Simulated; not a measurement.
Excited configurations of Th II: one electron is placed in a higher orbital outside [Rn] 5f1 6d1. The ground configuration is [Rn] 6d1 7s2. Calculated with a radial shooting solver on a logarithmic mesh with Libxc functionals: scalar-relativistic Kohn-Sham, r2SCAN, spin-polarised, spherical densities, finite nucleus; open shells are filled with parallel spins first (spin-orbit coupling, left out, can overturn this in heavy ions); meta-GGA in the generalised Kohn-Sham scheme; Fermi nuclear charge, rms radius 5.7848 fm. Excitation = E - E(ground); binding = E(ion) - E, where the ion is the core of charge +2; n* = 2/sqrt(2 binding) in atomic units, and the quantum defect is n - n*.

outer orbital	excitation (eV)	binding (eV)	n*	<r> (bohr)
6f	7.987	3.484	3.953	8.748
7s	-0.365	11.836	2.144	3.863
7p	3.570	7.901	2.625	5.072
7d	6.926	4.545	3.460	7.904
7f	9.156	2.314	4.849	15.19

The Delta-SCF ionisation energy is 11.471 eV (NIST Atomic Spectra Database: 12.1 eV, measured). Self-interaction in the functional shifts the binding energies and quantum defects, so they are the method's values and not measured ones. Open shells are spherical and high-spin; term and fine-structure splittings are not resolved. Spin-orbit splitting is averaged out at the scalar-relativistic level. A negative excitation energy means that this level of theory puts the configuration below the NIST ground configuration.

Time and hardware: 7 timed runs behind this needed 0.28 to 0.38 s of wall time each (median 0.31 s), on one thread (processor not recorded).
